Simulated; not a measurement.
A short molecular-dynamics run on the cluster B3C (the lowest doublet isomer of a short search).

```yaml
crystal:
  periodic: [false, false, false]
  atoms:
    - {symbol: B, position_ang: [0.438033, -0.794363, -0.051591]}
    - {symbol: B, position_ang: [-0.560183, 0.713855, 0.044777]}
    - {symbol: B, position_ang: [1.091503, 0.718700, 0.060893]}
    - {symbol: C, position_ang: [-0.969343, -0.638193, -0.054079]}
basis:
  gaussian: {orbitals: def2-SVP}
magnetization: {spin_polarized: true, initial_magnetization: 1}
hamiltonian: {xc: {name: r2SCAN}, dispersion: d3bjatm}
md: {timestep: 1 fs, n_steps: 15, ensemble: nvt_nose_hoover, temperature: 700, initial_velocities: maxwell_boltzmann, seed: 6}
scf: {omitted_lower_state_checks: [starts]}
```

```sh
$ dft run in.yaml --threads 4 --pin off --events-out ev --progress --plain --max-ram 3916MiB
```

```
step  time (fs)  potential energy (eV)  kinetic (eV)  T (K)  conserved (eV)
   0        0.0             -3053.7244        0.1810    700      -3053.5435
   1        1.0             -3053.7153        0.1719    665      -3053.5434
   2        2.0             -3053.6980        0.1548    599      -3053.5432
   3        3.0             -3053.6754        0.1325    512      -3053.5430
   4        4.0             -3053.6519        0.1092    423      -3053.5427
   5        5.0             -3053.6320        0.0896    346      -3053.5424
   6        6.0             -3053.6195        0.0773    299      -3053.5423
   7        7.0             -3053.6166        0.0744    288      -3053.5423
   8        8.0             -3053.6228        0.0805    311      -3053.5425
   9        9.0             -3053.6355        0.0929    359      -3053.5428
  10       10.0             -3053.6505        0.1077    417      -3053.5430
  11       11.0             -3053.6634        0.1205    466      -3053.5432
  12       12.0             -3053.6707        0.1278    494      -3053.5434
  13       13.0             -3053.6706        0.1279    495      -3053.5433
  14       14.0             -3053.6633        0.1208    467      -3053.5432
  15       15.0             -3053.6504        0.1082    419      -3053.5430
```

Velocities are drawn at the set temperature; a run this short doesn't reach equilibrium.

Frames (Å, forces in eV/Å):

```xyz
4
time=0.0 fs
B     0.438   -0.794   -0.052    0.073   -0.141   -0.009
B    -0.560    0.714    0.045   -0.105    0.120    0.007
B     1.092    0.719    0.061    0.474    0.310    0.026
C    -0.969   -0.638   -0.054   -0.441   -0.289   -0.024
4
time=1.0 fs
B     0.432   -0.792   -0.055    0.335   -0.204   -0.001
B    -0.547    0.711    0.041   -0.554   -0.011    0.005
B     1.084    0.722    0.064    0.853    0.318    0.022
C    -0.969   -0.640   -0.051   -0.634   -0.103   -0.026
4
time=2.0 fs
B     0.427   -0.790   -0.058    0.571   -0.250    0.006
B    -0.535    0.708    0.038   -1.011   -0.149    0.000
B     1.078    0.726    0.067    1.233    0.318    0.020
C    -0.970   -0.643   -0.048   -0.792    0.081   -0.026
4
time=3.0 fs
B     0.422   -0.788   -0.061    0.759   -0.277    0.012
B    -0.524    0.704    0.035   -1.447   -0.279   -0.006
B     1.073    0.729    0.070    1.588    0.309    0.020
C    -0.971   -0.645   -0.045   -0.900    0.247   -0.026
4
time=4.0 fs
B     0.418   -0.787   -0.064    0.885   -0.279    0.019
B    -0.513    0.701    0.031   -1.828   -0.388   -0.011
B     1.069    0.733    0.073    1.889    0.287    0.021
C    -0.973   -0.647   -0.042   -0.946    0.380   -0.028
4
time=5.0 fs
B     0.415   -0.785   -0.067    0.939   -0.255    0.028
B    -0.505    0.697    0.028   -2.123   -0.465   -0.015
B     1.067    0.738    0.076    2.109    0.251    0.021
C    -0.976   -0.649   -0.039   -0.925    0.469   -0.034
4
time=6.0 fs
B     0.412   -0.784   -0.070    0.920   -0.207    0.040
B    -0.498    0.693    0.025   -2.305   -0.496   -0.015
B     1.067    0.742    0.079    2.221    0.196    0.018
C    -0.979   -0.650   -0.036   -0.836    0.507   -0.043
4
time=7.0 fs
B     0.410   -0.783   -0.074    0.835   -0.136    0.057
B    -0.494    0.688    0.021   -2.357   -0.475   -0.009
B     1.069    0.747    0.083    2.212    0.121    0.009
C    -0.984   -0.651   -0.033   -0.690    0.491   -0.057
4
time=8.0 fs
B     0.409   -0.782   -0.077    0.698   -0.049    0.079
B    -0.491    0.683    0.018   -2.277   -0.396    0.004
B     1.072    0.752    0.086    2.078    0.025   -0.006
C    -0.988   -0.651   -0.030   -0.499    0.420   -0.077
4
time=9.0 fs
B     0.409   -0.781   -0.080    0.524    0.049    0.106
B    -0.491    0.678    0.014   -2.075   -0.258    0.024
B     1.078    0.757    0.089    1.831   -0.090   -0.030
C    -0.993   -0.651   -0.027   -0.280    0.299   -0.100
4
time=10.0 fs
B     0.409   -0.781   -0.082    0.334    0.151    0.138
B    -0.492    0.672    0.011   -1.774   -0.067    0.051
B     1.085    0.762    0.092    1.493   -0.220   -0.061
C    -0.999   -0.651   -0.024   -0.053    0.136   -0.127
4
time=11.0 fs
B     0.409   -0.780   -0.085    0.143    0.251    0.172
B    -0.495    0.666    0.008   -1.405    0.167    0.083
B     1.094    0.766    0.095    1.096   -0.360   -0.099
C    -1.004   -0.651   -0.021    0.167   -0.057   -0.156
4
time=12.0 fs
B     0.410   -0.778   -0.088   -0.035    0.344    0.209
B    -0.499    0.660    0.004   -1.002    0.425    0.118
B     1.103    0.771    0.098    0.668   -0.504   -0.142
C    -1.009   -0.651   -0.019    0.369   -0.265   -0.186
4
time=13.0 fs
B     0.410   -0.777   -0.090   -0.190    0.426    0.245
B    -0.505    0.655    0.001   -0.595    0.689    0.154
B     1.113    0.775    0.101    0.239   -0.644   -0.186
C    -1.014   -0.651   -0.016    0.545   -0.471   -0.213
4
time=14.0 fs
B     0.411   -0.775   -0.092   -0.314    0.494    0.280
B    -0.510    0.651   -0.002   -0.211    0.934    0.189
B     1.124    0.778    0.104   -0.168   -0.773   -0.231
C    -1.019   -0.652   -0.014    0.693   -0.654   -0.238
4
time=15.0 fs
B     0.411   -0.773   -0.094   -0.403    0.546    0.312
B    -0.516    0.647   -0.005    0.128    1.137    0.220
B     1.134    0.780    0.106   -0.538   -0.888   -0.273
C    -1.023   -0.653   -0.012    0.813   -0.795   -0.260
```

Run time 16 s (4 threads of Arm Neoverse V2 on a shared host).
